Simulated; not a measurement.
## An elementary step

Start structure (Si$_{2}$H$_{4}$F$_{4}$, closed shell), relaxed at PBE0-D4/def2-TZVP:

| atom | x (Å) | y (Å) | z (Å) |
| --- | --- | --- | --- |
| Si1 | -0.9330 | -1.7796 | -0.1579 |
| F2 | 1.2544 | 0.2644 | -0.1577 |
| F3 | -2.0527 | -2.8889 | -0.1654 |
| F4 | -0.9562 | -1.1011 | 1.2637 |
| F5 | -1.3389 | -0.6975 | -1.2281 |
| H6 | 0.3630 | -2.3793 | -0.4541 |
| Si7 | 0.9722 | 1.8160 | 0.1584 |
| H8 | 1.7349 | 2.1738 | 1.3763 |
| H9 | 1.4378 | 2.6041 | -1.0057 |
| H10 | -0.4816 | 1.9882 | 0.3705 |

The step: SiHF₃ ([F][SiH]([F])[F]) + SiH₃F ([F][SiH3]) → Si₂H₃F₃ ([F][Si]([F])([F])[SiH3]) + HF; bonds formed: Si1–Si7, F2–H6; bonds broken: Si1–H6, F2–Si7. Computed with an electronic-structure code (basis: def2-TZVPP and def2-QZVPP); correlated methods freeze the cores. Extrapolation: Hartree–Fock as exp(−7.88 √X), correlation as X^−2.97. Energies below are by CCSD(T) at an estimated basis limit (MP2 extrapolated from triple and quadruple zeta, plus CCSD(T) − MP2 in triple zeta).

**Question.** What are the electronic barrier and the energy of the step, from the start structure to the end structure? (An estimate is asked for; the value comes from the calculation.)

**Answer.** The calculation gives: Barrier 77.30 kcal/mol; step energy 31.04 kcal/mol (uphill); reverse barrier, their difference, 46.26 kcal/mol. Barrier and step energy count from the start structure, the reverse barrier from the end structure.

The saddle point: One imaginary mode of 1105i cm⁻¹.
```csv
pair,start (Å),saddle (Å),end (Å)
Si1–Si7,4.08,2.60,2.33
F2–H6,2.81,1.15,0.93
Si1–H6,1.46,1.86,2.97
F2–Si7,1.61,1.93,3.30
```

Zero-point energy (harmonic, PBE0-D4): ZPE is 28.87 kcal/mol at the start and 27.00 kcal/mol at the saddle, so the barrier goes from 77.30 to 75.43 kcal/mol.

The T1 diagnostic stays at or below 0.014.

Labels in which every atom is bracketed show which atoms are joined, not bond orders.

For scale, one of the runs: CCSD(T)/def2-TZVPP, 264 basis functions, launched by `dft run in.yaml --threads 8 --pin off --events-out ev --progress --plain --max-ram 19148MiB`. Hardware: 8 CPU threads of an Arm Neoverse N1, shared host. Wall time 4.5 min; peak host memory 6.8 GiB.
